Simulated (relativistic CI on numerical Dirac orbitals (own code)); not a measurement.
# Slater and spin-orbit integrals, Rg¹⁰⁵⁺

Computed by Dirac-Coulomb-Breit CI, separate exchange-only KLI orbitals for each configuration, model QED (radiative potential, 1s self-energy scaled to tabulated hydrogen-like ionisation energies up to Z = 110 and extrapolated), unscaled Slater integrals (own radial code, finite nucleus).

Slater integrals F^k, G^k are unscaled and averaged over j, outside the closed core 1s2; ζ comes from projecting the Hamiltonian with its Breit term on Σ l·s of the shell.

- 2s2 2p2: F^2(2p,2p) = 2.2563e+06, ζ(2p) = 5.8092e+07 cm⁻¹; <r>(2p) = 0.0392, <r^2>(2p) = 0.00194 (bohr units).
- 2s 2p3: F^2(2p,2p) = 2.2559e+06, G^1(2s,2p) = 2.618e+06, ζ(2p) = 5.8102e+07 cm⁻¹; <r>(2s) = 0.03998, <r^2>(2s) = 0.001966, <r>(2p) = 0.03921, <r^2>(2p) = 0.001941 (bohr units).
- 2p4: F^2(2p,2p) = 2.2545e+06, ζ(2p) = 5.8113e+07 cm⁻¹; <r>(2p) = 0.03923, <r^2>(2p) = 0.001944 (bohr units).

Averages of the first 10 configurations, taken without configuration mixing, which lowers the lowest level and can move excited configurations by several eV; other configurations of the list can lie among them:

```csv
Configuration,Parity,States,Average energy above the lowest level (eV)
2s2 2p2,even,15,14302.6
2s 2p3,odd,40,22047.0
2p4,even,15,29906.1
2s2 2p 3s,odd,12,36939.1
2s2 2p 3p,even,36,39231.7
2s2 2p 3d,odd,60,40796.0
2p3 3s,odd,40,52473.1
2p3 3p,even,120,54736.0
2s 2p2 3s,even,60,44648.5
2p3 3d,odd,200,56305.0
```

Time and hardware: the calculation behind this needed 0.89 s on one thread (processor not recorded).
